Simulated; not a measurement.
Isomers of C2H4FNSi, relaxed with PBE0-D4/def2-TZVP; electronic energies, one conformer each and not always the lowest. Functionals use def2-TZVPP; CBS adds triple-zeta CCSD(T) − MP2 to the MP2 limit of def2-TZVPP and def2-QZVPP.

Task: Order them by energy at frozen-core CCSD(T)/CBS, lowest first. (Estimate.)
A. `F[SiH]1C=NC1`
B. `FC1=C([SiH3])N1`
C. `N=C=C(F)[SiH3]`
D. `FC1=C[SiH2]N1`
E. `FC1C=N[SiH2]1`
F. `FC1=N[SiH2]C1`
G. `C[SiH]1N=C1F`
H. `C[SiH](F)C#N`

Result: H (0.0 kcal/mol), A (39.9 kcal/mol), F (61.3 kcal/mol), D (67.9 kcal/mol), G (76.1 kcal/mol), E (81.8 kcal/mol), C (101.1 kcal/mol), B (138.8 kcal/mol).

Task: How do B3LYP-D4, PBE-D4, B3LYP, MP2/CBS(def2) place them (kcal/mol, against `C[SiH](F)C#N`)? (Best estimate.)

Result: The calculation gave: 
```json
{"isomer": "`FC1C=N[SiH2]1`", "B3LYP-D4": "79.3", "PBE-D4": "71.6", "B3LYP": "79.8", "MP2/CBS(def2)": "85.7"}
{"isomer": "`C[SiH]1N=C1F`", "B3LYP-D4": "72.6", "PBE-D4": "63.1", "B3LYP": "72.8", "MP2/CBS(def2)": "78.1"}
{"isomer": "`F[SiH]1C=NC1`", "B3LYP-D4": "39.6", "PBE-D4": "33.0", "B3LYP": "40.2", "MP2/CBS(def2)": "41.9"}
{"isomer": "`FC1=N[SiH2]C1`", "B3LYP-D4": "58.9", "PBE-D4": "49.9", "B3LYP": "59.5", "MP2/CBS(def2)": "63.4"}
{"isomer": "`FC1=C[SiH2]N1`", "B3LYP-D4": "65.2", "PBE-D4": "55.8", "B3LYP": "65.9", "MP2/CBS(def2)": "69.4"}
{"isomer": "`FC1=C([SiH3])N1`", "B3LYP-D4": "133.7", "PBE-D4": "123.1", "B3LYP": "133.7", "MP2/CBS(def2)": "142.0"}
{"isomer": "`N=C=C(F)[SiH3]`", "B3LYP-D4": "92.3", "PBE-D4": "85.5", "B3LYP": "92.3", "MP2/CBS(def2)": "106.6"}
```

B3LYP here is the variant with VWN-RPA as its local correlation; programs differ in this.

Wall times of runs on species here (9 atoms): PBE-D4/def2-TZVPP single point (8 runs), 2.7 to 3.8 s each; B3LYP-D4/def2-TZVPP single point (8 runs), 5 to 6.5 s each; PBE0-D4/def2-TZVP relaxation (8 runs), 30 s to 2.6 min each; PBE0-D4/def2-TZVP vibrational analysis (8 runs), 2.4 to 3.3 min each. They ran on 2 threads of AMD EPYC 7B13 or Arm Neoverse V1 (where recorded). Some hosts were shared, and the program was a development build.
